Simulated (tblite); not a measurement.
C6H11N.
Bonds: C1–C2 (double), C2–N3, N3–C4, C4–C5, C5–C6, C6–C7, N3–C7. Hydrogens: H8, H9 on C1; H10 on C2; H11, H12 on C4; H13, H14 on C5; H15, H16 on C6; H17, H18 on C7.

Computed with GFN2-xTB (tblite), gas phase: Langevin dynamics at 400 K from the optimised GFN2-xTB geometry, time step 0.5 fs, friction 0.01 fs⁻¹, 2000 steps. The instantaneous temperature is 2·E(kin)/(3Nk) with all 3N coordinates.

```csv
t (fs),T (K),E(pot) above start (eV),C1=C2 (Å),C2–N3 (Å),N3–C4 (Å),C4–C5 (Å),C5–C6 (Å),C1–H8 (Å),C1–C2–N3–C4 (°)
0,339,0.000,1.332,1.361,1.443,1.528,1.528,1.073,2
25,238,0.644,1.359,1.347,1.449,1.588,1.510,1.095,-20
50,289,0.515,1.330,1.406,1.488,1.561,1.515,1.018,-40
75,300,0.582,1.315,1.365,1.438,1.518,1.526,1.106,-12
100,321,0.639,1.366,1.346,1.455,1.514,1.484,1.073,-8
125,338,0.934,1.381,1.365,1.482,1.548,1.584,1.061,19
150,432,0.722,1.314,1.381,1.441,1.555,1.536,1.099,-27
175,442,0.850,1.349,1.395,1.408,1.558,1.523,1.088,-40
200,325,1.025,1.356,1.434,1.415,1.521,1.547,1.051,-53
225,393,0.933,1.334,1.389,1.431,1.545,1.518,1.143,-43
250,354,0.689,1.356,1.402,1.526,1.509,1.450,1.039,-29
275,432,0.690,1.344,1.393,1.494,1.512,1.505,1.083,-12
300,334,0.649,1.342,1.357,1.474,1.549,1.585,1.092,20
325,309,0.556,1.351,1.358,1.465,1.486,1.546,1.057,26
350,266,0.407,1.306,1.346,1.425,1.514,1.481,1.107,7
375,232,0.445,1.317,1.366,1.433,1.549,1.528,1.059,-20
400,224,0.759,1.364,1.370,1.443,1.552,1.532,1.089,-37
425,310,0.511,1.324,1.395,1.407,1.551,1.476,1.082,-40
450,295,0.538,1.309,1.403,1.423,1.534,1.516,1.086,-15
475,394,0.699,1.365,1.396,1.475,1.517,1.535,1.055,-5
500,344,0.767,1.357,1.389,1.441,1.504,1.509,1.093,0
525,294,0.821,1.338,1.388,1.418,1.476,1.502,1.080,13
550,293,0.639,1.355,1.412,1.485,1.548,1.514,1.082,-24
575,285,0.701,1.344,1.373,1.471,1.542,1.567,1.110,-17
600,386,0.630,1.319,1.418,1.459,1.539,1.515,1.054,-36
625,361,0.922,1.330,1.386,1.422,1.505,1.520,1.003,-22
650,398,0.853,1.315,1.400,1.426,1.538,1.535,1.147,-28
675,359,0.687,1.338,1.380,1.479,1.511,1.540,1.092,10
700,341,0.918,1.313,1.372,1.447,1.462,1.519,1.012,26
725,305,0.952,1.320,1.375,1.429,1.541,1.502,1.124,42
750,302,0.932,1.339,1.327,1.469,1.529,1.523,1.129,26
775,485,0.795,1.346,1.320,1.440,1.512,1.494,1.022,12
800,345,0.826,1.307,1.382,1.439,1.471,1.542,1.105,-17
825,213,0.714,1.299,1.399,1.430,1.511,1.593,1.120,-16
850,254,0.806,1.375,1.354,1.426,1.560,1.609,1.029,-26
875,358,0.613,1.342,1.373,1.513,1.513,1.483,1.094,-8
900,336,0.872,1.293,1.350,1.468,1.503,1.486,1.088,16
925,445,0.586,1.346,1.322,1.512,1.545,1.520,1.097,23
950,366,0.703,1.365,1.316,1.493,1.558,1.495,1.070,3
975,431,0.570,1.312,1.344,1.438,1.554,1.531,1.067,-4
1000,235,0.848,1.301,1.364,1.461,1.517,1.558,1.094,1
```

Problem. From 500 fs on, how do temperature and potential energy compare with equipartition?

Solution. The mean temperature of these 21 frames is 340 K against the target 400 K, and the mean potential energy 0.77 eV against 48 × kT/2 = 0.83 eV for 48 classical harmonic modes. For 18 atoms in a canonical ensemble the temperature itself scatters by T·√(2/(3N)) = 77 K; here its standard deviation is 66 K. The whole run lasts only 10 friction times of 100 fs, so these averages carry a wide statistical error.

Problem. What are the kinetic and total energies of the listed frame with the highest potential energy?

Solution. The one at 200 fs, 1.025 eV above the start. Its kinetic energy is 3NkT/2 = 0.756 eV at 325 K, so the sum is 1.78 eV; over the listed frames the sum runs from 0.79 to 1.92 eV, since the thermostat adds and removes energy.

Problem. How much do the listed bonds fluctuate from 500 fs on?

Solution. 
```csv
bond,at the start (Å),mean (Å),standard deviation (Å)
C1=C2,1.332,1.331,0.022
C2–N3,1.361,1.369,0.029
N3–C4,1.443,1.456,0.028
C4–C5,1.528,1.521,0.028
C5–C6,1.528,1.526,0.032
C1–H8,1.073,1.081,0.038
```

The motion is classical and holds no zero-point motion.

The cost below is that of the whole dynamics run. The run took 34 s wall on one thread of an AMD EPYC, shared host with 64 logical CPUs at a one-minute load of 59, and the process peaked at 0.18 GiB of memory.
